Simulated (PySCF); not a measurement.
# Finite-field polarisability of As+ (arsenic, charge +1)

[Ar] 3d10 4s2 4p2, high-spin 3P determinant. All numbers are calculated (PySCF 2.14, scalar relativity by spin-free X2C-1e, in aug-cc-pVQZ-DK). Frozen: [Ar] 3d10. Energy changes in a uniform field (μhartree):

| axis | F (au) | HF | MP2 | CCSD | CCSD(T) |
| --- | --- | --- | --- | --- | --- |
| x | 0.0036 | -102.712 | -101.472 | -101.111 | -101.167 |
| x | 0.0072 | -410.923 | -405.968 | -404.513 | -404.737 |
| y | 0.0034 | -100.551 | -99.432 | -99.199 | -99.262 |
| y | 0.0068 | -402.394 | -397.920 | -396.982 | -397.235 |

By symmetry the remaining axis equals y.

Question: Derive α along x at CCSD(T) from the two fields.

Answer: With ΔE = −αF²/2 − γF⁴/24, α = −(16 ΔE(F) − ΔE(2F))/(6F²) = 15.61 bohr³.

Question: And the mean polarisability at each level?

Answer: The components xx, yy, zz at CCSD(T) are 15.61, 17.17, 17.17, the third axis being equal by symmetry to one of the two computed. Means: HF 16.88, MP2 16.69, CCSD 16.64, CCSD(T) 16.65 bohr³.
